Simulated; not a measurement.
Results of a calculation; reference values are marked as such.
Fr+, configuration [Hg] 6p4 7p2 (not the ground configuration).

Code: a radial shooting solver on a logarithmic mesh with Libxc functionals. Model: scalar-relativistic Kohn-Sham, exchange-only PBE, spin-polarised, spherical densities, point nucleus; open shells are filled with parallel spins first (spin-orbit coupling, left out, can overturn this in heavy ions).

Energy parts (eV):
part                   energy
total              -659931.33
kinetic             760617.11
electron-nucleus  -1657295.81
Hartree             248230.70
exchange            -11483.32

Orbitals (lengths in bohr, moments of r in powers of bohr; r(90%) holds 90 % of the orbital's charge):
1s up: occ. 1; eigenvalue (eV) -101437.2; <r^4> 2.616e-07; <1/r> 111.6; r(90%) 0.0272; <r> 0.01479
1s down: occ. 1; eigenvalue (eV) -101437.1; <r^4> 2.616e-07; <1/r> 111.6; r(90%) 0.0272; <r> 0.01479
2s up: occ. 1; eigenvalue (eV) -18568.80; <r^4> 0.00003680; <1/r> 26.25; r(90%) 0.0969; <r> 0.06218
2s down: occ. 1; eigenvalue (eV) -18568.78; <r^4> 0.00003680; <1/r> 26.25; r(90%) 0.0969; <r> 0.06218
2p up: occ. 3; eigenvalue (eV) -15691.00; <r^4> 0.00003194; <1/r> 22.50; r(90%) 0.0934; <r> 0.05719
2p down: occ. 3; eigenvalue (eV) -15690.95; <r^4> 0.00003194; <1/r> 22.50; r(90%) 0.0934; <r> 0.05719
3s up: occ. 1; eigenvalue (eV) -4591.369; <r^4> 0.001307; <1/r> 9.709; r(90%) 0.235; <r> 0.1604
3s down: occ. 1; eigenvalue (eV) -4591.329; <r^4> 0.001307; <1/r> 9.709; r(90%) 0.235; <r> 0.1604
3p up: occ. 3; eigenvalue (eV) -3780.751; <r^4> 0.001506; <1/r> 8.639; r(90%) 0.245; <r> 0.1635
3p down: occ. 3; eigenvalue (eV) -3780.705; <r^4> 0.001506; <1/r> 8.639; r(90%) 0.245; <r> 0.1635
3d up: occ. 5; eigenvalue (eV) -3018.695; <r^4> 0.001158; <1/r> 8.065; r(90%) 0.230; <r> 0.1484
3d down: occ. 5; eigenvalue (eV) -3018.652; <r^4> 0.001158; <1/r> 8.065; r(90%) 0.230; <r> 0.1484
4s up: occ. 1; eigenvalue (eV) -1121.857; <r^4> 0.02741; <1/r> 4.211; r(90%) 0.501; <r> 0.3501
4s down: occ. 1; eigenvalue (eV) -1121.788; <r^4> 0.02741; <1/r> 4.211; r(90%) 0.501; <r> 0.3501
4p up: occ. 3; eigenvalue (eV) -856.6788; <r^4> 0.03739; <1/r> 3.747; r(90%) 0.542; <r> 0.3751
4p down: occ. 3; eigenvalue (eV) -856.6048; <r^4> 0.03738; <1/r> 3.747; r(90%) 0.542; <r> 0.3751
4d up: occ. 5; eigenvalue (eV) -570.0618; <r^4> 0.04838; <1/r> 3.380; r(90%) 0.580; <r> 0.3914
4d down: occ. 5; eigenvalue (eV) -569.9788; <r^4> 0.04836; <1/r> 3.380; r(90%) 0.580; <r> 0.3914
4f up: occ. 7; eigenvalue (eV) -258.9102; <r^4> 0.06424; <1/r> 3.019; r(90%) 0.622; <r> 0.3972
4f down: occ. 7; eigenvalue (eV) -258.8195; <r^4> 0.06420; <1/r> 3.019; r(90%) 0.622; <r> 0.3971
5s up: occ. 1; eigenvalue (eV) -236.5754; <r^4> 0.5581; <1/r> 1.843; r(90%) 1.06; <r> 0.7495
5s down: occ. 1; eigenvalue (eV) -236.3758; <r^4> 0.5575; <1/r> 1.842; r(90%) 1.06; <r> 0.7495
5p up: occ. 3; eigenvalue (eV) -158.2752; <r^4> 0.9436; <1/r> 1.589; r(90%) 1.21; <r> 0.8475
5p down: occ. 3; eigenvalue (eV) -158.0717; <r^4> 0.9377; <1/r> 1.589; r(90%) 1.21; <r> 0.8469
5d up: occ. 5; eigenvalue (eV) -72.3551; <r^4> 2.321; <1/r> 1.272; r(90%) 1.52; <r> 1.034
5d down: occ. 5; eigenvalue (eV) -71.9494; <r^4> 2.253; <1/r> 1.278; r(90%) 1.51; <r> 1.028
6s up: occ. 1; eigenvalue (eV) -42.7329; <r^4> 15.70; <1/r> 0.7542; r(90%) 2.45; <r> 1.721
6s down: occ. 1; eigenvalue (eV) -40.9178; <r^4> 15.44; <1/r> 0.7620; r(90%) 2.44; <r> 1.711
6p up: occ. 3; eigenvalue (eV) -25.3043; <r^4> 36.96; <1/r> 0.6057; r(90%) 3.03; <r> 2.109
6p down: occ. 1; eigenvalue (eV) -23.2394; <r^4> 37.45; <1/r> 0.6061; r(90%) 3.05; <r> 2.113
7p up: occ. 2; eigenvalue (eV) -6.4305; <r^4> 1273; <1/r> 0.2391; r(90%) 7.35; <r> 5.202

The highest occupied level is 7p up at -6.430 eV. Spin moment in Bohr magnetons: 4. Summed over all electrons, <r^2> = 111.0 bohr^2, which gives a Langevin (diamagnetic) susceptibility term of -87.9 x 10^-6 cm^3/mol. The density falls to 0.001 e/bohr^3 at r = 5.85 bohr.

Time and hardware: the run behind this needed 0.44 s of wall time on one thread (processor not recorded).
